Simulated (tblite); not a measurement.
Record of a relaxation.

C6H9O3 (doublet state).
Numbering: `[CH3:1][C:2]1[CH2:3][C@@H:4]2[O:5][CH2:6][O:7][C@H:8]1[O:9]2` (hydrogens: H10, H11, H12 on C1; H13, H14 on C3; H15 on C4; H16, H17 on C6; H18 on C8)

Computed with GFN2-xTB (tblite), gas phase: L-BFGS steps from a force-field or distance-geometry start until the largest atomic force falls under 0.01 eV/Å. 8 of its 66 geometries are shown.

Step 0: E = -803.9837 eV, largest atomic force 3.149 eV/Å
```
atom  x, y, z in Å  |  force x, y, z in eV/Å
C1     -2.099    0.736   -0.083   -0.950   1.154   0.599
C2     -0.680    0.598    0.380   -1.449  -2.064  -1.886
C3     -0.411   -0.849    0.768   -0.473   0.621   1.881
C4      0.578   -1.292   -0.291    0.045  -1.193   0.600
O5      1.881   -1.036    0.110    1.297  -1.011  -0.067
C6      2.136    0.303    0.326    0.557   0.698   1.254
O7      1.478    1.159   -0.537    0.917   1.372  -0.718
C8      0.199    0.752   -0.842    0.075   0.439  -0.325
O9      0.293   -0.538   -1.403   -0.848  -0.019  -0.808
H10    -2.123    1.304   -1.040   -0.349  -0.465   0.696
H11    -2.594   -0.266   -0.192    0.235   1.149   0.094
H12    -2.647    1.361    0.674    0.076  -0.684  -0.640
H13    -0.007   -0.842    1.792    0.188  -0.480  -0.255
H14    -1.324   -1.470    0.779    0.403   0.244  -0.021
H15     0.489   -2.379   -0.491    0.288   0.488  -0.143
H16     3.233    0.520    0.264   -0.680  -0.408  -0.373
H17     1.873    0.562    1.386   -0.193  -0.024  -0.155
H18    -0.285    1.382   -1.611    0.862   0.185   0.268
```

Step 9: E = -804.6979 eV, largest atomic force 0.460 eV/Å
```
atom  x, y, z in Å  |  force x, y, z in eV/Å
C1     -2.191    0.792   -0.073   -0.034  -0.031   0.000
C2     -0.765    0.505    0.254   -0.120  -0.182  -0.405
C3     -0.400   -0.846    0.810   -0.029  -0.019  -0.150
C4      0.626   -1.324   -0.262    0.032   0.022   0.012
O5      1.954   -1.054    0.104   -0.043   0.017   0.049
C6      2.153    0.315    0.359   -0.023  -0.065  -0.018
O7      1.506    1.170   -0.543    0.077  -0.002   0.070
C8      0.217    0.729   -0.886    0.097   0.063   0.017
O9      0.311   -0.584   -1.423   -0.042   0.033   0.113
H10    -2.271    1.353   -1.006    0.013   0.030   0.166
H11    -2.747   -0.146   -0.190    0.020   0.089   0.029
H12    -2.699    1.355    0.708    0.070   0.065   0.116
H13     0.041   -0.863    1.810    0.076   0.177  -0.099
H14    -1.267   -1.508    0.838   -0.003  -0.052  -0.052
H15     0.576   -2.388   -0.499    0.021   0.008   0.031
H16     3.227    0.488    0.246   -0.024   0.071   0.102
H17     1.820    0.563    1.383    0.077  -0.040   0.091
H18    -0.101    1.449   -1.641   -0.166  -0.182  -0.071
```

Step 19: E = -804.7907 eV, largest atomic force 0.140 eV/Å
```
atom  x, y, z in Å  |  force x, y, z in eV/Å
C1     -2.234    0.831   -0.051    0.035  -0.006   0.032
C2     -0.817    0.437    0.122    0.044  -0.068  -0.099
C3     -0.404   -0.858    0.740    0.054  -0.097  -0.035
C4      0.673   -1.348   -0.280   -0.049   0.005   0.062
O5      1.978   -1.055    0.146   -0.073   0.024   0.003
C6      2.136    0.320    0.405   -0.040  -0.059  -0.004
O7      1.461    1.169   -0.489    0.039  -0.025   0.016
C8      0.213    0.673   -0.950    0.093   0.080   0.005
O9      0.408   -0.632   -1.466   -0.036  -0.003   0.095
H10    -2.366    1.461   -0.926    0.053   0.076   0.011
H11    -2.866   -0.053   -0.161   -0.018  -0.059  -0.004
H12    -2.611    1.367    0.820    0.031   0.070   0.091
H13     0.055   -0.730    1.724   -0.048  -0.102   0.024
H14    -1.222   -1.575    0.833   -0.015   0.019  -0.030
H15     0.637   -2.417   -0.495    0.069   0.029   0.031
H16     3.210    0.519    0.307   -0.082   0.103  -0.047
H17     1.831    0.539    1.448   -0.069   0.040  -0.059
H18    -0.091    1.359   -1.738    0.012  -0.027  -0.092
```

Step 28: E = -804.8474 eV, largest atomic force 0.286 eV/Å
```
atom  x, y, z in Å  |  force x, y, z in eV/Å
C1     -2.195    0.889    0.020    0.141   0.068   0.065
C2     -0.814    0.373    0.042   -0.008  -0.150  -0.128
C3     -0.441   -0.924    0.680    0.244  -0.113  -0.096
C4      0.718   -1.384   -0.267   -0.055  -0.008   0.063
O5      1.984   -1.008    0.219   -0.115   0.051  -0.094
C6      2.067    0.387    0.423   -0.021  -0.109  -0.029
O7      1.410    1.172   -0.537    0.048  -0.092   0.023
C8      0.210    0.596   -1.035    0.136   0.014   0.037
O9      0.486   -0.716   -1.485   -0.075  -0.060   0.107
H10    -2.320    1.612   -0.777   -0.059   0.049  -0.075
H11    -2.903    0.064   -0.108   -0.023   0.131   0.038
H12    -2.419    1.384    0.968   -0.142  -0.030   0.044
H13    -0.045   -0.818    1.698   -0.115  -0.043  -0.063
H14    -1.272   -1.643    0.715    0.220   0.132  -0.106
H15     0.756   -2.459   -0.457    0.047   0.049   0.063
H16     3.124    0.660    0.332   -0.028  -0.067   0.201
H17     1.694    0.600    1.448    0.023   0.205  -0.163
H18    -0.051    1.222   -1.890   -0.217  -0.027   0.113
```

Step 37: E = -804.9572 eV, largest atomic force 0.156 eV/Å
```
atom  x, y, z in Å  |  force x, y, z in eV/Å
C1     -2.058    1.001    0.152    0.050  -0.018   0.026
C2     -0.783    0.282   -0.029   -0.071  -0.085  -0.062
C3     -0.479   -1.045    0.579    0.094  -0.078  -0.037
C4      0.784   -1.434   -0.230    0.031   0.003   0.049
O5      1.967   -0.905    0.321   -0.067   0.073   0.087
C6      1.946    0.499    0.410   -0.023   0.046  -0.041
O7      1.390    1.130   -0.714   -0.006  -0.005  -0.005
C8      0.209    0.460   -1.143   -0.005   0.051   0.056
O9      0.560   -0.864   -1.497   -0.055   0.005   0.086
H10    -2.144    1.837   -0.536    0.022  -0.007   0.008
H11    -2.908    0.323    0.009    0.034   0.032  -0.066
H12    -2.147    1.374    1.175    0.021   0.062   0.030
H13    -0.279   -1.036    1.655   -0.013   0.071  -0.049
H14    -1.290   -1.763    0.393    0.110  -0.016   0.020
H15     0.963   -2.505   -0.332   -0.048  -0.007  -0.034
H16     2.988    0.826    0.479   -0.002  -0.019  -0.049
H17     1.411    0.830    1.323   -0.080  -0.126  -0.047
H18    -0.139    0.997   -2.027    0.008   0.019   0.028
```

Step 46: E = -804.9785 eV, largest atomic force 0.107 eV/Å
```
atom  x, y, z in Å  |  force x, y, z in eV/Å
C1     -1.980    1.050    0.213    0.025  -0.011  -0.007
C2     -0.814    0.205   -0.102   -0.050  -0.059  -0.024
C3     -0.499   -1.107    0.529    0.071  -0.006   0.004
C4      0.815   -1.449   -0.212    0.028  -0.014  -0.022
O5      1.950   -0.856    0.369    0.004   0.019   0.043
C6      1.863    0.548    0.409   -0.022   0.031   0.007
O7      1.338    1.123   -0.754    0.016   0.036  -0.061
C8      0.197    0.394   -1.191   -0.044   0.057  -0.015
O9      0.612   -0.920   -1.498   -0.065   0.005  -0.004
H10    -2.016    1.936   -0.413    0.086   0.021  -0.052
H11    -2.904    0.483    0.064   -0.069  -0.020   0.012
H12    -1.976    1.365    1.260    0.029  -0.025   0.000
H13    -0.375   -1.061    1.614    0.027  -0.030  -0.003
H14    -1.244   -1.880    0.298    0.003   0.063   0.046
H15     1.040   -2.511   -0.294    0.004  -0.067   0.021
H16     2.881    0.928    0.519    0.022  -0.026   0.022
H17     1.250    0.863    1.273   -0.031  -0.023   0.100
H18    -0.147    0.896   -2.094   -0.034   0.048  -0.067
```

Step 56: E = -804.9911 eV, largest atomic force 0.041 eV/Å
```
atom  x, y, z in Å  |  force x, y, z in eV/Å
C1     -1.909    1.075    0.242    0.015   0.029  -0.004
C2     -0.871    0.122   -0.184    0.019   0.000   0.024
C3     -0.504   -1.151    0.495    0.000  -0.010   0.001
C4      0.837   -1.458   -0.215   -0.007  -0.014   0.000
O5      1.932   -0.813    0.387   -0.028  -0.007   0.009
C6      1.774    0.585    0.423   -0.013   0.004   0.006
O7      1.260    1.131   -0.760   -0.002  -0.004  -0.007
C8      0.168    0.346   -1.240   -0.012  -0.010   0.007
O9      0.644   -0.954   -1.514    0.021   0.021   0.002
H10    -1.848    1.989   -0.341   -0.002   0.022  -0.024
H11    -2.908    0.646    0.117    0.009  -0.006   0.012
H12    -1.805    1.328    1.302   -0.016  -0.015   0.002
H13    -0.399   -1.069    1.581    0.023  -0.001  -0.034
H14    -1.213   -1.959    0.282   -0.003   0.005   0.018
H15     1.100   -2.514   -0.269    0.011  -0.014  -0.018
H16     2.770    1.010    0.569    0.002   0.002  -0.012
H17     1.125    0.863    1.275   -0.017   0.008   0.009
H18    -0.161    0.829   -2.161    0.000  -0.010   0.008
```

Step 65: E = -804.9920 eV, largest atomic force 0.010 eV/Å
```
atom  x, y, z in Å  |  force x, y, z in eV/Å
C1     -1.902    1.079    0.243   -0.008   0.005   0.002
C2     -0.870    0.119   -0.184    0.007   0.000   0.003
C3     -0.504   -1.156    0.493    0.003   0.000   0.000
C4      0.836   -1.460   -0.218   -0.002  -0.001   0.000
O5      1.925   -0.811    0.393    0.000  -0.001  -0.008
C6      1.766    0.587    0.425    0.000   0.000  -0.001
O7      1.256    1.131   -0.761   -0.005  -0.003  -0.002
C8      0.167    0.344   -1.241   -0.004  -0.004   0.001
O9      0.648   -0.954   -1.516    0.002   0.003   0.000
H10    -1.837    1.993   -0.341    0.002   0.001  -0.003
H11    -2.903    0.653    0.120   -0.002  -0.003  -0.005
H12    -1.800    1.328    1.304    0.005   0.001   0.004
H13    -0.388   -1.073    1.577    0.000   0.001   0.001
H14    -1.217   -1.963    0.287    0.001   0.001   0.003
H15     1.106   -2.516   -0.275   -0.001   0.000  -0.003
H16     2.762    1.012    0.570    0.000   0.001   0.008
H17     1.113    0.868    1.274   -0.001   0.002   0.000
H18    -0.165    0.825   -2.162    0.002  -0.001   0.002
```

Question: Summarise the path.

Answer: The energy falls by 97.30 kJ/mol from step 0 to step 65; nine tenths of that is first reached at step 31. It falls at every step. The largest force goes from 3.149 to 0.010 eV/Å. Among the bonds O7–C8 changes most, from 1.377 to 1.427 Å; the atoms move by 0.686 Å rms after alignment.

Question: Follow the three bonds and two angles with the largest change from start to end.

Answer: 
```csv
step,E above end (kJ/mol),largest force (eV/Å),O7–C8 (Å),C4–O9 (Å),C2–C3 (Å),C1–C2–C8 (°),C1–C2–C3 (°)
0,97.30,3.149,1.377,1.373,1.522,106.9,109.5
3,45.45,0.591,1.402,1.414,1.489,112.4,116.1
6,33.40,0.352,1.400,1.412,1.509,114.9,118.5
8,29.68,0.367,1.403,1.413,1.510,114.8,118.8
11,25.93,0.260,1.406,1.412,1.500,117.2,120.0
14,22.52,0.288,1.411,1.409,1.501,120.8,121.6
17,20.31,0.177,1.419,1.411,1.497,121.3,122.3
20,19.00,0.125,1.418,1.410,1.493,122.8,123.3
23,17.88,0.191,1.416,1.409,1.493,124.1,123.8
25,16.70,0.210,1.416,1.410,1.494,124.2,123.3
28,13.96,0.286,1.421,1.409,1.493,125.1,123.0
31,8.41,0.303,1.424,1.403,1.491,128.1,124.1
34,5.42,0.267,1.424,1.404,1.492,127.8,124.3
37,3.37,0.156,1.424,1.407,1.491,127.2,124.0
40,2.43,0.089,1.423,1.408,1.492,127.6,124.7
42,2.09,0.099,1.424,1.407,1.490,127.6,125.0
45,1.52,0.121,1.424,1.407,1.489,127.9,125.4
48,0.89,0.113,1.423,1.406,1.492,128.0,126.0
51,0.43,0.087,1.428,1.408,1.488,127.2,126.4
54,0.16,0.068,1.428,1.408,1.489,126.8,126.4
57,0.05,0.033,1.428,1.407,1.489,126.5,126.6
59,0.02,0.026,1.428,1.407,1.489,126.4,126.8
62,0.01,0.014,1.427,1.407,1.489,126.3,126.8
65,0.00,0.010,1.427,1.407,1.489,126.3,126.8
```

The cost below is that of the whole relaxation. Time: 0.45 s. Hardware: an AMD EPYC 7B13 with one thread, shared host with 128 logical CPUs at a one-minute load of 17.
